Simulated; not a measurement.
Reactions of CH$_{5}$AlBFOS, SMILES `BC[O][Al]([F])[SH]`.

Gas-phase electronic energies from the program, PBE0-D4/def2-TZVP geometries. CBS: MP2 limit from def2 TZ/QZ plus the TZ coupled-cluster correction, frozen cores. This one scheme is used for every species. DFT in def2-TZVPP. One conformer a species, not always the lowest. Close contacts that the SMILES don't draw, and that count in the energies: O···B 1.68 Å in `BCO`.

| reaction | MP2/CBS(def2) (kJ/mol) | PBE-D4 (kJ/mol) | CCSD(T)/CBS(def2) (kJ/mol) |
| --- | --- | --- | --- |
| `BC[O][Al]([F])[SH]` + `N[SiH3]` → `BCN[SiH3]` + `[OH][Al]([F])[SH]` | -26 | -19 | -21 |
| `BC[O][Al]([F])[SH]` + `C[O][AlH][NH2]` → `B[NH][AlH][O]C` + `C[O][Al]([F])[SH]` | -126 | -127 | -125 |
| `BC[O][Al]([F])[SH]` + `N=CF` → `BN=CF` + `C[O][Al]([F])[SH]` | -114 | -122 | -110 |
| `BC[O][Al]([F])[SH]` + `BCl` → `BBCl` + `C[O][Al]([F])[SH]` | 14 | 8 | 11 |
| `BC[O][Al]([F])[SH]` + H₂S → `[F][Al]([SH])[SH]` + `BCO` | 14 | 4 | 19 |
| `BC[O][Al]([F])[SH]` + `C[SiH2]O` → `BO[SiH2]C` + `C[O][Al]([F])[SH]` | -143 | -134 | -142 |
| `BC[O][Al]([F])[SH]` + NH₃ → `[NH2][Al]([F])[SH]` + `BCO` | 37 | 31 | 40 |
| `BC[O][Al]([F])[SH]` + `C=C=N` → `BN=C=C` + `C[O][Al]([F])[SH]` | -129 | -132 | -123 |
| `BC[O][Al]([F])[SH]` + `CBS` → `BSBC` + `C[O][Al]([F])[SH]` | -78 | -68 | -73 |
| `BC[O][Al]([F])[SH]` + H–F → `[F][Al]([F])[SH]` + `BCO` | -50 | -55 | -48 |

Largest T1 diagnostic: 0.017, for `BN=C=C`.

Wall-clock times of runs on species here (2 to 12 atoms): PBE-D4/def2-TZVPP single point (24 runs), 0.2 to 7 s each; PBE0-D4/def2-TZVP vibrational analysis (20 runs), 1.2 s to 2.2 min each. They ran on 2 to 4 threads of various AMD EPYC, Arm Neoverse and Intel Xeon processors (where recorded). Some hosts were shared, and the program was a development build.
